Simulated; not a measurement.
Calculation: frozen-core CCSD(T)/cc-pVTZ // B3LYP-D3(BJ)/def2-TZVP. The geometry is that of the parent before the electron was removed.

Input:
```yaml
crystal:
  periodic: [false, false, false]
  atoms:
    - { symbol: B, position_ang: [1.084262, -0.211398, -0.012748] }
    - { symbol: C, position_ang: [-0.16888, 0.383484, 0.085946] }
    - { symbol: O, position_ang: [-1.474755, -0.031756, -0.059309] }
    - { symbol: H, position_ang: [2.17877, -0.616586, -0.071622] }
    - { symbol: H, position_ang: [-0.124445, 1.443753, 0.34168] }
    - { symbol: H, position_ang: [-1.494952, -0.967498, -0.283949] }
basis:
  gaussian: { orbitals: cc-pVTZ }
correlation:
  method: ccsd_t
total_charge: 1
magnetization:
  spin_polarized: true
  initial_magnetization: 1
```

Output:

```
WARN dft: RAYON_NUM_THREADS=2 ignored (pool sized by the plan → 2); use --threads N
Functional definition: HF
770 factors; integrals over basis functions are off by at most 1.3e-3 eV
mean field evaluation 1: about -3773.1144 eV, gradient 3.6e1 eV
mean field evaluation 2: about -3773.1155 eV, gradient 3.6e1 eV
mean field evaluation 4: about -3778.0621 eV, gradient 3.4e0 eV
mean field evaluation 8: about -3778.1598 eV, gradient 2.9e-1 eV
mean field evaluation 16: about -3776.1142 eV, gradient 2.4e1 eV
mean field evaluation 32: about -3775.3962 eV, gradient 5.7e-2 eV
mean field evaluation 64: about -3775.3963 eV, gradient 1.6e-2 eV
mean field -3778.16290156 eV, -138.8449257015 hartree, gradient 2.2e-6 eV, S^2 0.758751; 1 other end points of the search recorded, 0 dependent functions left out
determinant -3778.16290156 eV, -138.8449257015 hartree, with singles and doubles -3791.18613798 eV, -139.3235208127 hartree
determinant -3775.39638823 eV, -138.7432582117 hartree, with singles and doubles -3788.56363293 eV, -139.2271455294 hartree
3 core orbitals not correlated
reference -3778.16290156 eV, -138.8449257015 hartree; 8, 7 occupied and 121, 122 virtual orbitals, 770 factors
second order -12.23168891 eV of doubles, -0.00000000 eV of singles
cycle   1  -12.86538575 eV  change    -1.2e0 eV  update   2.2e-2
cycle   2  -12.89908996 eV  change   -3.4e-2 eV  update   5.5e-3
cycle   3  -12.89799427 eV  change    1.1e-3 eV  update   2.8e-3
cycle   4  -12.90024968 eV  change   -2.3e-3 eV  update   1.4e-3
cycle   5  -12.90141932 eV  change   -1.2e-3 eV  update   8.9e-4
cycle   6  -12.90196898 eV  change   -5.5e-4 eV  update   3.6e-4
cycle   7  -12.90209828 eV  change   -1.3e-4 eV  update   1.4e-4
cycle   8  -12.90218422 eV  change   -8.6e-5 eV  update   4.9e-5
cycle   9  -12.90217293 eV  change    1.1e-5 eV  update   2.1e-5
cycle  10  -12.90215936 eV  change    1.4e-5 eV  update   8.3e-6
perturbative correction -0.51187817 eV, -0.0188111759 hartree
Total energy: -3791.57693909 eV, -139.3378824885 hartree
```

Cost: around 40 core-seconds (rough).
